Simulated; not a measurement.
Isolated molecules relaxed with PBE0-D4/def2-TZVP; ΔE leaves out vibrations. CCSD(T)/CBS adds triple-zeta CCSD(T) − MP2 to the extrapolated MP2 energy (def2 sets, frozen cores). DFT in def2-TZVPP. B3LYP here is the variant with VWN-RPA as its local correlation; programs differ in this. Elements past krypton have def2 core potentials. For Te outer-core shells are correlated without core-valence functions, which leaves a few kJ/mol of doubt a bond. Each species was taken in one conformer, which may not be the lowest.

Consider the ligand exchange at the Si–Te bond: `B[Te][SiH2]N` + `CCO` → `CCO[SiH2]N` + `B[TeH]`.

```
             level  ΔE (kJ/mol)  difference from CCSD(T)/CBS
         r2SCAN-D4        -49.2                          1.3
           PBE0-D4        -39.7                         10.8
          B3LYP-D4        -53.8                         -3.3
           ωB97X-V        -55.5                         -5.0
           ωB97M-V        -55.6                         -5.1
            B2PLYP        -56.9                         -6.4
               PBE        -37.7                         12.8
            r2SCAN        -49.3                          1.2
              PBE0        -41.6                          8.9
     HF/def2-TZVPP        -71.5                        -21.0
SCS-MP2/def2-TZVPP        -56.4                         -5.9
   CCSD/def2-TZVPP        -59.3                         -8.8
CCSD(T)/def2-TZVPP        -55.6                         -5.1
    MP2/def2-QZVPP        -47.2                          3.3
     MP2/CBS(def2)        -44.5                          6.0
    CCSD/CBS(def2)        -54.1                         -3.6
       CCSD(T)/CBS        -50.5                            0
```

Largest T1 diagnostic among the species: 0.015.

The D4 term adds +3.8 kJ/mol with B3LYP and +1.9 kJ/mol with PBE0; it sums over pairs of atoms, weighted by their polarisabilities, and B3LYP, whose exchange is more repulsive, gets the larger term. In def2-TZVPP, CCSD(T) changes the Hartree–Fock value by +15.9 kJ/mol (the triples alone add +3.7 kJ/mol) and MP2 changes it by +21.9 kJ/mol.

CCSD(T)/CBS has its own doubt, a few kJ/mol and more with outer-core shells, so smaller differences from it don't rank the levels.

Wall-clock times of runs on species here (5 to 14 atoms): PBE0-D4/def2-TZVPP single point (4 runs), 1.1 to 4 s each on 2 to 4 threads; r2SCAN-D4/def2-TZVPP single point (4 runs), 2.1 to 7 s each on 2 to 4 threads; wB97X-V/def2-TZVPP single point (4 runs), 3.7 to 11 s each on 2 to 4 threads; MP2/def2-QZVPP single point (3 runs), 15 to 46 s each on 2 to 4 threads; PBE0-D4/def2-TZVP vibrational analysis (3 runs), 26 s to 2.3 min each on 2 to 4 threads; CCSD(T)/def2-QZVPP single point, 7.5 min on 2 threads. The processor was Arm Neoverse V1 (where recorded). Some hosts were shared, and the program was a development build.
